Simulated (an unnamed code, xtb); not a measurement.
One start, two levels: H8O3Si3 (intended: SMILES O[SiH2][Si](O)(O)[SiH3]), flat 2D drawing with 0.05 A of noise.

```xyz
14

O     -0.4348    -2.3933     2.5459
Si    -0.3209    -1.1404     1.2498
Si    -0.0450     0.0811    -0.1403
O      1.8122    -0.3945    -0.3142
O     -1.8660     0.7121     0.0892
Si     0.1511     1.4700    -1.4363
H      0.2339    -3.0611     2.7925
H      1.1452    -1.5995     1.0998
H     -1.7152    -0.6913     1.3345
H      2.4965    -0.0530    -0.9812
H     -2.3265     1.4966    -0.4235
H      1.5680     1.1147    -1.8280
H     -1.1450     2.0274    -1.4419
H      0.4466     2.4313    -2.5464
```
Charge 0, spin multiplicity 1.

With GFN2-xTB in xtb the first stationary point (minimum) lies 1437.0 kJ/mol below the start; the intended bonds are there; point group C1.

Task: What does PBE0/def2-TZVP, restricted as run in the unnamed code give from the same start?

Result: The same connectivity: the first stationary point (minimum) lies 1499.5 kJ/mol below the start; the intended bonds are there; point group C1.
Bond lengths (Å): O1–Si2 1.654, O1–H7 0.960, Si2–Si3 2.353, Si2–H8 1.491, Si2–H9 1.486, Si3–O4 1.663, Si3–O5 1.652, Si3–Si6 2.359, O4–H10 0.959, O5–H11 0.958, Si6–H12 1.495, Si6–H13 1.488, Si6–H14 1.488; angles (°): Si2–O1–H7 114.4, O1–Si2–Si3 107.0, O1–Si2–H8 111.8, O1–Si2–H9 107.5, Si3–Si2–H8 110.2, Si3–Si2–H9 112.5, H8–Si2–H9 107.9, Si2–Si3–O4 99.9, Si2–Si3–O5 108.4, Si2–Si3–Si6 117.7, O4–Si3–O5 113.0, O4–Si3–Si6 108.9, O5–Si3–Si6 108.8, Si3–O4–H10 119.4 (the first ones only). PBE0: Another start of this set ends 4.16 kJ/mol lower at this level (same bonds; that end against this one: another conformation, O–Si–Si–Si torsions 134° against 94°; C1). Bonds are judged by distance (1.2 times the sum of covalent radii, 1.32 for bridging hydrogen, 1.5 where pieces are held stiffly; atoms across a flat four-ring of two O, N, S or halogen bridges, and doubly bridged s-block atoms, are not joined).
